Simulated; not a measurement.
Start from `OC(O)(O)O` and change one atom or group to get `OC(O)(O)O[SiH3]`.

PBE0-D4/def2-TZVP geometries, multiplicity 1. Each molecule was computed in one conformer, which needn't be the lowest.

```json
{"property": "size of the dipole moment (ωB97M-V/def2-TZVPP) / D", "`OC(O)(O)O`": "0.00"}
{"property": "HOMO energy (PBE/def2-TZVPP) / eV", "`OC(O)(O)O`": "-6.95"}
{"property": "LUMO energy (B3LYP/def2-TZVPP) / eV", "`OC(O)(O)O`": "0.46"}
{"property": "LUMO energy (PBE0/def2-TZVPP) / eV", "`OC(O)(O)O`": "0.89"}
{"property": "HOMO–LUMO gap (ωB97M-V/def2-TZVPP) / eV", "`OC(O)(O)O`": "13.59"}
{"property": "size of the dipole moment (B3LYP/def2-TZVPP) / D", "`OC(O)(O)O`": "0.00"}
```

**Question.** What does the change do to each property? (Estimate.)

**Answer.** The calculation gave: 
```tsv
property	`OC(O)(O)O[SiH3]`	shift
size of the dipole moment (ωB97M-V/def2-TZVPP) / D	0.99	0.99
HOMO energy (PBE/def2-TZVPP) / eV	-6.96	-0.01
LUMO energy (B3LYP/def2-TZVPP) / eV	0.01	-0.45
LUMO energy (PBE0/def2-TZVPP) / eV	0.29	-0.60
HOMO–LUMO gap (ωB97M-V/def2-TZVPP) / eV	12.98	-0.61
size of the dipole moment (B3LYP/def2-TZVPP) / D	0.97	0.97
```

B3LYP here is the variant with VWN-RPA as its local correlation; programs differ in this.

Positive LUMOs are unbound, so they and the gaps depend on the basis.

Wall-clock times of runs on species here (9 to 12 atoms): PBE0-D4/def2-TZVPP single point (2 runs), 3 to 3.6 s each on 2 to 4 threads; B97M-V/def2-TZVPP single point, 9.5 s on 2 threads; PBE0-D4/def2-TZVP relaxation (2 runs), 26 to 29 s each on 2 to 4 threads; PBE0-D4/def2-TZVP vibrational analysis, 2.4 min on 2 threads. They ran on Arm Neoverse V1 or Arm Neoverse V2. The hosts were shared, and the program was a development build.
